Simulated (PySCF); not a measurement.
From one molecule to another.

First species: GeH3(NHtBu), C4H13GeN.
Cartesian coordinates in Å at the PBE0-D3(BJ)/def2-SVP level; atoms count from 1:
```
atom  x, y, z in Å
Ge1    1.0402    1.4011    1.7017
H2     0.6771    1.6250    3.1806
H3     2.5177    0.9901    1.5779
H4     0.8390    2.7241    0.9187
N5    -0.0424    0.0231    1.1484
C6    -0.2473   -0.3549   -0.2495
C7     1.1044   -0.3827   -0.9604
C8    -0.8572   -1.7581   -0.2642
C9    -1.1876    0.6223   -0.9683
H10   -0.9140   -0.0143    1.6703
H11    0.9883   -0.7243   -1.9994
H12    1.5627    0.6196   -0.9961
H13    1.8002   -1.0602   -0.4442
H14   -0.1910   -2.4681    0.2471
H15   -1.0309   -2.1100   -1.2928
H16   -1.8272   -1.7653    0.2598
H17   -0.7692    1.6410   -0.9662
H18   -2.1661    0.6579   -0.4630
H19   -1.3594    0.3272   -2.0157
```

Second species: [RuCp(CO)2(PH3)]+, C7H8O2PRu (charge +1 and singlet state).
SMILES: `[O+]#[C-]->[Ru+2]1234(<-[PH3])(<-[C-]#[O+])<-[cH]5[cH]->1[cH]->2[cH-]->3[cH]->45`

Levels: CAM-B3LYP/def2-SVPD for HOMO energy, LUMO energy, HOMO–LUMO gap and static isotropic polarisability; TDDFT CAM-B3LYP/def2-SVPD for lowest singlet excitation; TDA CAM-B3LYP/def2-SVPD for lowest triplet excitation (Tamm–Dancoff). Geometries: PBE0-D3(BJ)/def2-SVP. All species are isolated and taken at one optimised geometry (atoms past krypton carry core potentials, spin–orbit coupling is left out). Electronic properties by PySCF.

Values for the first species:

| Item | Value |
| --- | --- |
| HOMO energy | -7.95 eV |
| LUMO energy | 0.97 eV |
| HOMO–LUMO gap | 8.92 eV |
| Lowest singlet excitation | 5.89 eV |
| Lowest triplet excitation (Tamm–Dancoff) | 5.60 eV |
| Static isotropic polarisability | 89.3 au |

Task: Estimate the same properties for the second species, and the change in each.

Result: 
| property | first | second | second less first |
| --- | --- | --- | --- |
| HOMO energy | -7.95 eV | -12.98 eV | -5.03 eV |
| LUMO energy | 0.97 eV | -4.38 eV | -5.35 eV |
| HOMO–LUMO gap | 8.92 eV | 8.60 eV | -0.32 eV |
| lowest singlet excitation | 5.89 eV | 4.34 eV | -1.55 eV |
| lowest triplet excitation (Tamm–Dancoff) | 5.60 eV | 3.98 eV | -1.62 eV |
| static isotropic polarisability | 89.3 au | 128.0 au | +38.7 au |

On the first: No computed singlet falls in the visible range (750 to 380 nm, 1.65 to 3.26 eV); S1 lies 2.63 eV above its blue end. The principal polarisabilities are 83.8, 84.2 and 99.9 au; their mean is the isotropic value. The calculation is non-relativistic and has no spin–orbit coupling, an omission that weighs most on germanium.

On the second: The vertical singlet–triplet gap S1 − T1 is 0.36 eV (TDDFT singlet less Tamm–Dancoff triplet; S1: HOMO→LUMO, weight 0.85; T1: HOMO→LUMO, weight 0.86). In wavenumbers S1 is 35000 cm⁻¹ (1 eV = 8065.54 cm⁻¹). Atoms past krypton carry effective core potentials; spin–orbit coupling is left out.

Time and hardware: of two timed runs behind this (TDDFT CAM-B3LYP/def2-SVPD; inputs of 19 atoms), the shorter took 1.9 min of wall time and the longer 6.1 min, on one thread of Arm Neoverse N1 or Arm Neoverse V1. The hosts were shared with other jobs, which can slow a run.
